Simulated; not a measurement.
Spin states of SnH4, started from a rough parent molecule geometry. Each multiplicity (1, 3) was relaxed separately, from its own r2SCANh/def2-TZVP with def2 ECPs geometry; that of the singlet:

```xyz
5

Sn     0.0000     0.0000     0.0000
H     -1.1209     1.1617    -0.5311
H      0.2619    -1.1398    -1.2331
H     -0.6093    -0.7857     1.3783
H      1.4682     0.7638     0.3860
```

Charge 0. Energies are electronic, without zero-point terms. Runs at multiplicity 5 are not shown (unconverged, doubtful or too high), so this orders the listed states alone. The multiplicity alone is fixed; the spatial state is the one that the search reached.

Results with frozen-core CCSD(T)/def2-TZVP with def2 ECPs (restricted for the singlet, unrestricted otherwise):

```tsv
state	ΔE (kcal/mol)	<S²> of the reference	point group	bonding	Hessian
singlet	0.0	0.00	Td	same bonds, tetrahedral	minimum
triplet	77.6	2.00	Cs (nearly C3v)	separated H3Sn + H (closest contact H···H 5.0 Å)	very flat minimum (lowest mode 7 cm⁻¹; its symmetry is not resolved)
```

- singlet: distances Sn1–H2 1.697 Å, Sn1–H3 1.697 Å, Sn1–H4 1.697 Å, Sn1–H5 1.697 Å; angles at Sn1 109, 109, 109, 109, 109, 109°.
- triplet: distances Sn1–H2 1.705 Å, Sn1–H3 1.705 Å, Sn1–H4 1.705 Å; angles at Sn1 110, 110, 110°.

Frozen orbitals beyond the core potentials: 4. Spin–orbit coupling is left out, which matters for heavy atoms.
triplet: Which piece holds the spin is not read from the run.
triplet: Distances between the pieces and their soft modes are only loosely converged.
